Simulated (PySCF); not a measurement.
**NaZn: a base run and its variants**

Base input, run as `OMP_NUM_THREADS=1 python input.py` with PySCF 2.14:

```python
from pyscf import gto, dft
from pyscf.geomopt.geometric_solver import optimize

mol = gto.M(
    atom='Na 0 0 0; Zn 0 0 2.627',
    basis='lanl2dz',
    ecp={'Na': 'lanl2dz', 'Zn': 'lanl2dz'},
    charge=0,
    spin=1,
    verbose=3,
)
mf = dft.UKS(mol, xc='olyp')
mf.kernel()
g = mf.nuc_grad_method()
g.grid_response = True
mol_eq = optimize(g.as_scanner(), maxsteps=30)
print('optimised geometry (angstrom)')
print(mol_eq.tostring('raw'))
print('orbital energies (hartree):', [e[max(0, n-3):n+3].round(4) for e, n in zip(mf.mo_energy, mol.nelec)])
```

Base result: E(SCF) = -66.198616 Eh, ⟨S²⟩ = 0.752, all at the start geometry; optimised bond 3.815 Å with E = -66.215190 Eh after 11 steps. The last line lists the levels of the start geometry. No search for the lowest solution was made.

It ran on Arm Neoverse N1 (1 thread, shared host) in 21 s, peak memory 0.24 GiB.

Each row names what differs from the base; energies in brackets are changes from the base.

```tsv
change	result	wall time (s)
functional: olyp → hcth407	E(SCF) = -66.381667 Eh, ⟨S²⟩ = 0.752, all at the start geometry; optimised bond 3.895 Å with E = -66.399025 Eh after 11 steps	24
damping: none → 0.8	E(SCF) = -66.198616 Eh (+0.0000 eV), ⟨S²⟩ = 0.752, all at the start geometry; optimised bond 3.815 Å with E = -66.215190 Eh after 11 steps	26
Cartesian functions: off → on	E(SCF) = -66.199755 Eh (-0.0310 eV), ⟨S²⟩ = 0.752, all at the start geometry; optimised bond 3.837 Å with E = -66.215927 Eh after 11 steps	24
density fitting: none → def2-universal-jkfit	E(SCF) = -66.198640 Eh (-0.0007 eV), ⟨S²⟩ = 0.752, all at the start geometry; optimised bond 3.815 Å with E = -66.215214 Eh after 11 steps	23
length unit: angstrom → bohr [unsound on purpose]	E(SCF) = -65.882684 Eh (+8.5969 eV), ⟨S²⟩ = 0.751, all at the start geometry; optimised bond 3.815 Å with E = -66.215190 Eh after 15 steps	30
spin (2S): 1 → 3 [a high spin state]	E(SCF) = -66.061395 Eh (+3.7340 eV), ⟨S²⟩ = 3.750, all at the start geometry; optimised bond 3.504 Å with E = -66.077611 Eh after 9 steps	17
```
